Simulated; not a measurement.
Gas-phase electronic energies from the program, PBE0-D4/def2-TZVP geometries. CCSD(T)/CBS is the MP2 limit (def2-TZVPP, def2-QZVPP) plus CCSD(T) − MP2 in def2-TZVPP, frozen cores. Functionals use def2-TZVPP. B3LYP here is the variant with VWN-RPA as its local correlation; programs differ in this. One conformer a species, not always the lowest.

Reaction (formal exchange of groups at the Si–Si bond): `[SiH3][SiH]1[SiH2]S1` + `C=CCCC` → `C[SiH]1[SiH2]S1` + `C=CCC[SiH3]`

(1) Is it downhill or uphill in electronic energy at CCSD(T)/CBS, and by how much? (Estimate.)

(2) What do these levels give: PBE-D4, r2SCAN-D4, B3LYP-D4, ωB97X-V, B2PLYP, r2SCAN, SCS-MP2/def2-TZVPP, CCSD/def2-TZVPP, CCSD(T)/def2-TZVPP, SCS-MP2/def2-QZVPP, MP2/CBS(def2), CCSD/CBS(def2)? (An estimate is asked.)

Largest T1 diagnostic among the species: 0.014.

## Answers

(1) The program gave: Downhill: ΔE = -23.0 kJ/mol.

(2) Computed: PBE-D4 -14.6, r2SCAN-D4 -22.1, B3LYP-D4 -22.8, ωB97X-V -23.2, B2PLYP -22.9, r2SCAN -21.4, SCS-MP2/def2-TZVPP -27.2, CCSD/def2-TZVPP -22.5, CCSD(T)/def2-TZVPP -22.4, SCS-MP2/def2-QZVPP -27.8, MP2/CBS(def2) -30.1, CCSD/CBS(def2) -23.2 kJ/mol.

The D4 term adds −3.8 kJ/mol with B3LYP and −2.1 kJ/mol with PBE0; it sums over pairs of atoms, weighted by their polarisabilities, and B3LYP, whose exchange is more repulsive, gets the larger term.

Wall-clock times of runs on species here (10 to 15 atoms): PBE-D4/def2-TZVPP single point (4 runs), 3 to 17 s each on 2 to 4 threads; CCSD(T)/def2-TZVPP single point (4 runs), 6 s to 14 min each on 2 to 4 threads, plus one NVIDIA H100 GPU for one of the runs. They ran on Arm Neoverse V1 or Arm Neoverse V2 (where recorded). Some hosts and some GPUs were shared, and the program was a development build.
